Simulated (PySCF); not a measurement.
**Telling isomers of C$_{5}$H$_{3}$FO apart by NMR**

- coordinates at the GFN2-xTB level
- couplings computed with B3LYP/pcJ-1 (spin–dipole term left out of most H,H and C,H couplings)
- PBE0/pcSseg-1 with gauge-including orbitals
- program: PySCF 2.14.0 with density-fitted response routines
- fast rotation and ring inversion assumed for equivalent nuclei, no relativistic terms, no solvent, a single conformation

Scale: $^{1}$H (31.72 ppm) and $^{13}$C (186.93 ppm) vs TMS (reference shieldings calculated alike). Multiplet labels drop J under 1 Hz and among equivalent protons, and merge close values. Unscaled 3J(H,H) run several per cent high. One-bond C–F couplings are unscaled and too large by tens of Hz. Shifts are as computed. Against solution values, carbons near 30 ppm lie about +3 ppm off and those near 130 ppm about +5 ppm. Of 1211 compounds with measured shifts, 218 miss one by over three times the rms of a fit or turn the order of signals round; such compounds aren't used in these exercises.

(1) Tabulate the signals of `C#CC(=C=O)CF`, `C#CCC(F)=C=O`, `C=C(F)C#CC=O`, `C#CC(=O)C(=C)F`, `C#CC(=O)/C=C\F` and their relative energies.

(2) What is the quickest way to tell C=C(F)C#CC=O from C#CC(=O)C(=C)F?

(3) What is the quickest way to tell C#CC(=C=O)CF from C=C(F)C#CC=O?

(4) What is the quickest way to tell C#CC(=C=O)CF from C#CC(=O)C(=C)F?

Results:

(1) 
```json
{"SMILES": "C#CC(=C=O)CF", "carbon types": "3×C 1×CH 1×CH2", "δC": "209.9, 98.2, 87.8, 74.5, 27.7", "δH": "5.50 (d, 2H), 3.19 (s, 1H)", "E rel. (kcal/mol)": "0.0"}
{"SMILES": "C#CCC(F)=C=O", "carbon types": "3×C 1×CH 1×CH2", "δC": "252.8, 122.7, 85.5, 78.4, 23.2", "δH": "3.51 (dd, 2H), 1.72 (t, 1H)", "E rel. (kcal/mol)": "16.6"}
{"SMILES": "C=C(F)C#CC=O", "carbon types": "3×C 1×CH 1×CH2", "δC": "179.6, 156.6, 121.1, 97.0, 92.1", "δH": "9.64 (d, 1H), 5.92 (dd, 1H), 5.80 (dd, 1H)", "E rel. (kcal/mol)": "0.2"}
{"SMILES": "C#CC(=O)C(=C)F", "carbon types": "3×C 1×CH 1×CH2", "δC": "174.8, 171.1, 108.9, 95.2, 83.1", "δH": "6.08 (dd, 1H), 5.56 (dd, 1H), 3.08 (d, 1H)", "E rel. (kcal/mol)": "0.1"}
{"SMILES": "C#CC(=O)/C=C\\F", "carbon types": "2×C 3×CH", "δC": "175.0, 170.1, 123.2, 89.6, 86.1", "δH": "7.36 (dd, 1H), 5.71 (dd, 1H), 2.87 (d, 1H)", "E rel. (kcal/mol)": "0.7"}
```

Energies are electronic energies at PBE0/pcSseg-1 on these geometries, without zero-point or thermal terms, each for the one conformer computed, which needn't be the lowest.

(2) Both give the same number of carbon signals, with the same numbers of each carbon type, so the positions decide. The first has an aldehyde carbonyl carbon (CH) at 179.6 ppm, the second a terminal alkyne carbon (CH) at 95.2 ppm. Their most deshielded carbons lie at 179.6 and 174.8 ppm. In the proton spectra the most deshielded non-exchanging signals are 9.64 (d, J = 5.1 Hz, 1H) and 6.08 (dd, J = 38.4, 4.3 Hz, 1H).

(3) Both give the same number of carbon signals, with the same numbers of each carbon type, so the positions decide. The first has a terminal alkyne carbon (CH) at 98.2 ppm, the second an aldehyde carbonyl carbon (CH) at 179.6 ppm. Their most deshielded carbons lie at 209.9 and 179.6 ppm. In the proton spectra the most deshielded non-exchanging signals are 5.50 (d, J = 55.0 Hz, 2H) and 9.64 (d, J = 5.1 Hz, 1H).

(4) Both give the same number of carbon signals, with the same numbers of each carbon type, so the positions decide. The first has a terminal carbon of a ketene (C) at 27.7 ppm, the second an α carbon of a C=C–C=O unit (C) at 171.1 ppm. Their most deshielded carbons lie at 209.9 and 174.8 ppm. In the proton spectra the most deshielded non-exchanging signals are 5.50 (d, J = 55.0 Hz, 2H) and 6.08 (dd, J = 38.4, 4.3 Hz, 1H).

Wall times with 10 atoms in the input: PBE0/pcSseg-1 NMR shielding (5 runs), 9.5 to 25 s each; B3LYP/pcJ-1 indirect spin-spin coupling (5 runs), 25 to 40 s each. They ran on one thread of Arm Neoverse N1 or Arm Neoverse V2. This isn't a like-for-like benchmark. The hosts were shared, so the times are rough.
